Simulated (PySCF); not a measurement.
**Polarisability and C₆ of Po (polonium, neutral)**

[Xe] 4f14 5d10 6s2 6p4, high-spin 3P determinant. Computed with PySCF 2.14 in aug-cc-pwCVTZ-DK3, with the spin-free X2C one-electron Hamiltonian (Gaussian nucleus). Coupled (time-dependent) response in atomic units; α is the mean over directions.

| method | mean α (bohr³) | α xx, yy, zz | C₆ (like pair) | S(−4) |
| --- | --- | --- | --- | --- |
| UHF | 44.31 | 41.08, 50.78, 41.08 | 544.6 | 451.7 |

S(−4) is the Cauchy moment in α(ω) = α(0) + S(−4) ω² + …

Reference α: 44 ± 4 bohr³ (recommended; Schwerdtfeger and Nagle, table of static dipole polarizabilities (2023 update)). Published C₆: 424.0 (Gould and Bucko (2016)).

Spin-orbit coupling is absent.

α(iu) at UHF:

| u (hartree) | α(iu) (bohr³) |
| --- | --- |
| 0 | 44.31 |
| 0.0500 | 43.22 |
| 0.100 | 40.36 |
| 0.200 | 32.54 |
| 0.300 | 25.34 |
| 0.500 | 15.87 |
| 0.750 | 9.949 |
| 1.00 | 6.943 |
| 1.50 | 4.123 |
| 2.00 | 2.830 |
| 3.00 | 1.622 |
| 5.00 | 0.7469 |

A single London oscillator, α(iu) = α/(1 + u²/ω²), gives C₆ = (3/4) ω α². Matching the computed C₆ needs ω = 4 × 544.6 / (3 × 44.31²) = 0.370 hartree.

The components differ because the open shell of this determinant is not spherical; for a pure term their mean is the scalar polarisability.

Spin-orbit coupling is strong in this species (close to jj coupling), so the high-spin LS determinant is a model state, not a physical level.
